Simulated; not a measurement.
Born–Oppenheimer molecular dynamics of C2H8N2Si (13 atoms, charge 0, multiplicity 1). It goes on from the last frame of an earlier run, with new velocities.

Level of theory: UKS PBE-D4/STO-3G.

* ensemble: NVT, Nosé–Hoover chain
* time step: 0.5 fs
* steps asked: 250
* set temperature: 1500 K
* thermostat: time constant 100 fs, chain length 3 (defaults)
* seed: 662780

First frame:

```xyz
13
Properties=species:S:1:pos:R:3
C -2.478 0.685 -0.374
Si -0.823 -0.028 -0.769
N 0.181 -0.944 0.176
C 0.317 0.499 0.715
N 1.838 0.870 0.872
H -2.191 1.617 0.228
H -3.176 0.799 -1.236
H -3.063 -0.093 0.137
H -0.644 -0.358 -2.172
H -0.269 -1.462 0.961
H -0.423 0.775 1.654
H 2.480 0.154 1.434
H 1.862 1.867 1.239
```

(1) What does the run give?

(2) What happens to the structure?

(3) How do temperature and energy run in time?

Results:

(1) All steps were run.

| Property | Result |
| --- | --- |
| steps done | 250 |
| time covered | 125 fs |
| mean temperature over the second half | 1463 K |
| spread of the potential energy over the second half | 29.9 meV per atom |
| mean potential energy of the second half above the start | 3.5 meV per atom |

The conserved energy stayed within 0.8 meV per atom of its start (net change 0.32 meV per atom), so the integration is sound. A run of 0.12 ps of so small a system gives no equilibrium averages. Limits of this set-up: minimal basis.

(2) The same pairs are bonded in the first frame and the last. Pairs count as bonded within 1.25 times the sum of covalent radii (0.12 Å more for H–H). Another seed would give other details.

(3) 
```json
{"time (fs)": "0.0", "T (K)": "1500", "potential energy less start (eV)": "0.000", "conserved less start (meV/atom)": "0.00"}
{"time (fs)": "10.0", "T (K)": "1398", "potential energy less start (eV)": "0.146", "conserved less start (meV/atom)": "0.12"}
{"time (fs)": "20.0", "T (K)": "1308", "potential energy less start (eV)": "0.280", "conserved less start (meV/atom)": "0.32"}
{"time (fs)": "30.0", "T (K)": "1784", "potential energy less start (eV)": "-0.389", "conserved less start (meV/atom)": "0.36"}
{"time (fs)": "40.0", "T (K)": "1410", "potential energy less start (eV)": "0.142", "conserved less start (meV/atom)": "0.29"}
{"time (fs)": "50.0", "T (K)": "1760", "potential energy less start (eV)": "-0.363", "conserved less start (meV/atom)": "-0.12"}
{"time (fs)": "60.0", "T (K)": "1183", "potential energy less start (eV)": "0.451", "conserved less start (meV/atom)": "-0.17"}
{"time (fs)": "70.0", "T (K)": "1889", "potential energy less start (eV)": "-0.555", "conserved less start (meV/atom)": "-0.08"}
{"time (fs)": "80.0", "T (K)": "1230", "potential energy less start (eV)": "0.378", "conserved less start (meV/atom)": "0.18"}
{"time (fs)": "90.0", "T (K)": "1435", "potential energy less start (eV)": "0.086", "conserved less start (meV/atom)": "0.34"}
{"time (fs)": "100.0", "T (K)": "1659", "potential energy less start (eV)": "-0.236", "conserved less start (meV/atom)": "0.27"}
{"time (fs)": "110.0", "T (K)": "1267", "potential energy less start (eV)": "0.321", "conserved less start (meV/atom)": "0.36"}
{"time (fs)": "120.0", "T (K)": "1486", "potential energy less start (eV)": "0.009", "conserved less start (meV/atom)": "-0.02"}
```

Time of the run: 7 min on 1 thread of AMD EPYC 9R45 96-Core Processor (Zen 5) (shared host), peak memory 0.14 GiB.
